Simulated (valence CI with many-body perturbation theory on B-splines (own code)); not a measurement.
## Forbidden lines of Rn LV

Computed by relativistic CI+MBPT: four valence electrons over a frozen Dirac-Fock core [Ar] 3d10, a basis of 11 s, 11 p, 10 d, 8 f, 5 g, 2 h functions for each j, with the one-electron correlation potential Σ1, the two-electron term Σ2, the three-electron term Σ3, Breit, model QED; selected CI, second order for the rest, scaled by the run's own slope (own B-spline code, finite nucleus).

No measured spectrum was set against this ion. As an estimate, large intervals hold to a few tenths of a per cent, small ones and those within an open d or f shell to about a per cent. Among the levels kept, up to 430 cm⁻¹ of a level comes from second order outside the variational space, and about a tenth of that is noise between levels of different J, which matters for small intervals.

Lines 1 to 11 of 11 in falling wavelength, among levels below 1071.6 eV, chosen from the decays that carry over 1 % of a level's rate. Wavelengths and rates use the calculated energies. Electric multipoles are in the length gauge, E1 and E2 with the static RPA response of the core. Weak lines are less certain than strong ones. Lines between different terms over intervals too small for the method are left out, as are lines whose strength nearly cancels.

Levels are named by their leading jj configuration (3d3/2^4 stands for four electrons in 3d with j = 3/2), which in mixed levels can hold well under half, so a name can repeat and another be missing.

| λ vac (Å) | Upper | Lower | Type | A (s⁻¹) | Branch % |
| --- | --- | --- | --- | --- | --- |
| 60.54 | (4s^2 4p3/2 4d5/2) J=4 | (4s^2 4p1/2 4d5/2) J=3 | M1 | 4.48e+07 | 54.6 |
| 60.54 | (4s^2 4p3/2 4d5/2) J=4 | (4s^2 4p1/2 4d5/2) J=3 | E2 | 1.37e+06 | 1.7 |
| 60.20 | (4s^2 4p3/2 4d5/2) J=4 | (4s^2 4p1/2 4d5/2) J=2 | E2 | 2.31e+06 | 2.8 |
| 58.95 | (4s^2 4p1/2 4p3/2) J=1 | (4s^2 4p1/2^2) J=0 | M1 | 5.78e+07 | 100.0 |
| 57.83 | (4s^2 4p3/2^2) J=2 | (4s^2 4p1/2 4p3/2) J=2 | M1 | 4.56e+07 | 25.7 |
| 57.83 | (4s^2 4p3/2^2) J=2 | (4s^2 4p1/2 4p3/2) J=2 | E2 | 6.61e+06 | 3.7 |
| 57.50 | (4s^2 4p1/2 4p3/2) J=2 | (4s^2 4p1/2^2) J=0 | E2 | 3.67e+06 | 100.0 |
| 56.43 | (4s^2 4p3/2^2) J=2 | (4s^2 4p1/2 4p3/2) J=1 | M1 | 4.66e+07 | 26.3 |
| 56.43 | (4s^2 4p3/2^2) J=2 | (4s^2 4p1/2 4p3/2) J=1 | E2 | 3.04e+06 | 1.7 |
| 54.90 | (4s^2 4p3/2^2) J=0 | (4s^2 4p1/2 4p3/2) J=2 | E2 | 1.17e+07 | 6.1 |
| 53.65 | (4s^2 4p3/2^2) J=0 | (4s^2 4p1/2 4p3/2) J=1 | M1 | 1.04e+08 | 54.6 |

Cost: a run of the calculation behind this took 2.9 min (wall time) on one thread of Arm Neoverse V1. The host was shared, so the time is rough.
